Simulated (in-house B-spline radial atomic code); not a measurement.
RPA and G0W0 on BLYP: neutral radon

Configuration [Xe] 4f14 5d10 6s2 6p6, mean-field start BLYP. Computed with a B-spline radial code for spherical atoms: all electrons, scalar-relativistic (spin-free one-electron X2C), finite nucleus, each spin shell either full or empty, empty states to l = 9 with an (l + 1/2)⁻⁴ tail; G0W0 by contour deformation at full frequency.

Without the two-electron picture change, the correlation of inner shells comes somewhat too large for so heavy an element.

Spin-orbit coupling, left out, splits p levels strongly here.

Command:
```bash
python run_gw.py task.json out
```
Settings (radii: box in bohr, nucleus in fm):
```
Z                        86
electrons                86
configuration            [Xe] 4f14 5d10 6s2 6p6
hamiltonian              x2c
method                   b88,lyp
lmax                     9
rms_radius               5.6915
spin_polarised           False
box_radius               40
intervals                72
```

Cost of the run: 3.8 s on 1 thread of AMD EPYC 9R45 96-Core Processor (Zen 5) (shared host).

Energies (hartree):

```json
{"term": "mean-field total", "value": "-23564.04250"}
{"term": "Hartree-Fock functional on these orbitals", "value": "-23556.08913"}
{"term": "direct second order", "value": "-8.7722"}
{"term": "second-order exchange", "value": "2.1545"}
{"term": "SOSEX correction", "value": "2.0279"}
```

Problem. What is the RPA correlation energy, and what remains with SOSEX?

Solution. RPA gives -7.6909 hartree (-2.43 eV per electron); RPA + SOSEX gives -5.663, and the second-order doubles -6.6177 hartree (no singles). SOSEX takes back 26 % of the RPA value.

Quasi-particle levels (eV):

```json
{"level": "6p", "occupied": "yes", "mean field": "-7.568", "Σx - vxc": "-4.02", "Σc": "?", "QP weight": "?", "G0W0": "?"}
{"level": "7s", "occupied": "no", "mean field": "-0.782", "Σx - vxc": "1.81", "Σc": "-0.58", "QP weight": "0.969", "G0W0": "0.442"}
```

G0W0 = mean field + (Σx - vxc) + Σc, with Σc (partial-wave tail included) taken at the quasi-particle energy. Only the outer levels were computed. Levels of low weight are left out. An empty level above zero is unbound and depends on the box.

Problem. Where does G0W0 put 6p?

Solution. At -11.738 eV, with Σc = -0.15 eV and a quasi-particle weight of 0.830. The tabulated removal energy is 10.748 eV (NIST, measured); the calculation leaves out spin-orbit coupling, Breit and QED terms, and what these don't explain is the method's own error.
